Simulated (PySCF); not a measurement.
Isomers of C5H6ClNO2. Level of theory: PySCF 2.14.0, density-fitted response routines, TDDFT wB97X-D/def2-SVPD, vertical, gas phase, core orbitals frozen in the response. Geometries: GFN2-xTB; one conformer of each isolated species. Triplets are in the Tamm–Dancoff approximation.

A. `C=C(Cl)O/C=C/NC=O`
B. `NC(=O)[C@H]1C=C(Cl)CO1`
C. `Cc1cocc(Cl)[nH]o1`

Lowest singlet levels (six at most, fewer where fewer were computed) with oscillator strengths:

1. 219 nm (f 0.025); 198 nm (f 0.156); 185 nm (f 0.008); 175 nm (f 0.010); 172 nm (f 0.165); 167 nm (f 0.007); T1 4.25 eV
2. 260 nm (f 0.021); 228 nm (f 0.025); 218 nm (f 0.054); 207 nm (f 0.022); 194 nm (f 0.067); 188 nm (f 0.023); T1 3.67 eV
3. 229 nm (f 0.887); 222 nm (f 0.002); 215 nm (f 0.009); 203 nm (f 0.001); 195 nm (f 0.103); 187 nm (f 0.036); T1 3.61 eV

**Question.** Which spectrum belongs to which structure?

**Answer.** 1 = B, 2 = C, 3 = A.
- A: S1 at 5.42 eV, HOMO→LUMO (94%); Löwdin shares by element: HOMO carbon 47% or more, oxygen 17% or more (atoms not listed hold the other 37%); LUMO carbon 50% or more, oxygen 11% or more (atoms not listed hold the other 39%); HOMO -8.05 and LUMO 1.06 eV.
- B: S1 at 5.66 eV, HOMO→LUMO (32%), HOMO→LUMO+2 (25%), HOMO→LUMO+3 (15%); Löwdin shares by element: HOMO oxygen 34%, carbon 24% or more (atoms not listed hold the other 42%); LUMO carbon 63% or more, chlorine 11% (atoms not listed hold the other 27%); HOMO -8.90 and LUMO 1.34 eV.
- C: S1 at 4.77 eV, HOMO→LUMO (85%); Löwdin shares by element: HOMO carbon 44% or more, oxygen 18% or more (atoms not listed hold the other 38%); LUMO carbon 32% or more, chlorine 25%, oxygen 11% or more (atoms not listed hold the other 32%); HOMO -7.93 and LUMO 1.42 eV.

Timing: 3 timed runs behind this (TDDFT wB97X-D/def2-SVPD; inputs of 15 atoms) took 2.7 to 3.1 min of wall time each, on one thread of Intel Xeon at 2.5 GHz. The hosts were shared, so the times are rough.
